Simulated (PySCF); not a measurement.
Spin–spin coupling constants

Geometry:
```tsv
atom	x (Å)	y (Å)	z (Å)
Ge1	0.693	1.285	0.266
H2	1.270	1.043	1.690
H3	1.870	1.477	-0.711
C4	-0.474	2.845	0.314
H5	-1.224	2.758	1.114
H6	-0.991	2.962	-0.649
H7	0.125	3.747	0.507
N8	-0.257	-0.150	-0.389
C9	-1.524	-0.480	0.209
C10	0.463	-1.264	-0.967
C11	1.040	-2.271	0.024
H12	-2.148	-1.049	-0.506
H13	-1.459	-1.088	1.136
H14	-2.083	0.435	0.461
H15	-0.218	-1.791	-1.664
H16	1.279	-0.863	-1.593
H17	1.566	-3.083	-0.502
H18	1.758	-1.788	0.706
H19	0.252	-2.730	0.641
```

Indirect spin–spin couplings were computed at PBE/pcJ-1 (pcSseg-1 on Ge) (spin–dipole term only in couplings to heteroatoms) (PySCF) on a PBE0-D3(BJ)/def2-SVP structure, for the isolated molecule, without vibrational or relativistic corrections. Couplings are averaged over pairs made equivalent by symmetry, fast rotation or ring inversion, so a value needn't be that of the named pair in this geometry, while other rotamers aren't included; one pair stands for each set, and the list holds a selection of those of at least 0.8 Hz over up to four bonds.

Isotopes: 13C, 1H, 15N.

```csv
pair,bonds,J (Hz)
"C4, H5",1,124.4
"N8, C9",1,-4.7
"N8, C10",1,-4.3
"C9, H12",1,125.5
"C10, C11",1,30.9
"C10, H15",1,?
"C11, H17",1,?
"H2, H3",2,18.1
"H2, C4",2,?
"H2, N8",2,?
"C4, N8",2,-3.3
"H5, H6",2,?
"N8, H12",2,-1.4
"N8, H15",2,-2.2
"C10, H17",2,-2.8
"H12, H13",2,-11.0
"H15, H16",2,-14.1
"H17, H18",2,?
"H2, H5",3,2.3
"H2, C9",3,2.1
"C4, C10",3,?
"H5, N8",3,-1.1
"N8, H17",3,-2.1
"C9, C11",3,?
"C10, H12",3,5.1
"H15, H17",3,7.4
```

Estimate the withheld couplings, with signs.

## Answers


- 1J(C10,H15) = 125.7 Hz (bond length 1.108 Å)
- 1J(C11,H17) = 119.9 Hz (bond length 1.101 Å)
- 2J(H2,C4) = 9.6 Hz (mean over equivalent pairs that range from 6.0 to 13.3 Hz in this conformer)
- 2J(H2,N8) = -3.6 Hz (mean over equivalent pairs that range from -6.7 to -0.6 Hz in this conformer)
- 2J(H5,H6) = -11.8 Hz (mean over equivalent pairs that range from -12.6 to -11.0 Hz in this conformer)
- 2J(H17,H18) = -12.2 Hz
- 3J(C4,C10) = 1.6 Hz (dihedral angle 158°)
- 3J(C9,C11) = 0.9 Hz (dihedral angle 70°)

Relativistic effects of the heavier atoms present are left out.

Timing: the PBE/pcJ-1 Ge:pcSseg-1 indirect spin-spin coupling run behind this (19 atoms in its input) took 2.5 min of wall time on one thread of AMD EPYC, with a peak memory of 1.4 GiB. The host was shared with other jobs.
